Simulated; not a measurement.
Reactions of CH$_{6}$ClSbSi (`C[SiH](Cl)[SbH2]`).

Program: an electronic-structure code. Geometries: PBE0-D4/def2-TZVP. ΔE: electronic, gas phase. CCSD(T)/CBS is the MP2 limit (def2-TZVPP, def2-QZVPP) plus CCSD(T) − MP2 in def2-TZVPP, frozen cores. This one scheme is used for every species. DFT in def2-TZVPP. B3LYP here is the variant with VWN-RPA as its local correlation; programs differ in this. def2 core potentials past Kr. For Br, Sb, Sn outer-core shells are correlated without core-valence functions, which leaves a few kJ/mol of doubt a bond. Scalar relativity is left out up to krypton. One conformer a species, not always the lowest.

| reaction | B3LYP-D4 (kJ/mol) | ωB97X-V (kJ/mol) | CCSD(T)/CBS(def2) (kJ/mol) |
| --- | --- | --- | --- |
| `C[SiH](Cl)[SbH2]` + `C=N` → `C=[N][SbH2]` + `C[SiH2]Cl` | 52 | 52 | 57 |
| `C[SiH](Cl)[SbH2]` + HBr → `C[SiH](Cl)Br` + `[SbH3]` | -64 | -69 | -64 |
| `C[SiH](Cl)[SbH2]` + `C[NH][SnH2][OH]` → `C[N](C)[SnH2][OH]` + `Cl[SiH2][SbH2]` | 79 | 79 | 81 |
| `C[SiH](Cl)[SbH2]` + `OC=S` → `C[SiH](Cl)OC=S` + `[SbH3]` | -65 | -66 | -61 |
| `C[SiH](Cl)[SbH2]` + `CCN` → `CC[NH][SbH2]` + `C[SiH2]Cl` | 51 | 49 | 51 |
| `C[SiH](Cl)[SbH2]` + `[NH2][SnH2][OH]` → `C[NH][SnH2][OH]` + `Cl[SiH2][SbH2]` | 85 | 85 | 90 |
| `C[SiH](Cl)[SbH2]` + `N=C=O` → `C[SiH](Cl)N=C=O` + `[SbH3]` | -68 | -71 | -64 |
| `C[SiH](Cl)[SbH2]` + `C=NCO` → `C=NC[O][SbH2]` + `C[SiH2]Cl` | 29 | 29 | 33 |
| `C[SiH](Cl)[SbH2]` + `[NH2][AlH2]` → `C[SiH](Cl)[NH][AlH2]` + `[SbH3]` | -38 | -41 | -36 |

Largest T1 diagnostic: 0.018, for `N=C=O`.

Wall times of runs on species here (2 to 14 atoms): PBE0-D4/def2-TZVPP single point (21 runs), 0.35 to 5.5 s each on 2 to 4 threads, plus one NVIDIA H100 GPU for one of the runs; PBE0-D4/def2-TZVP vibrational analysis (15 runs), 3.5 s to 3.2 min each on 2 to 4 threads. They ran on various AMD EPYC, Arm Neoverse and Intel Xeon processors (where recorded). Some hosts and some GPUs were shared with other jobs. The program was a development build.
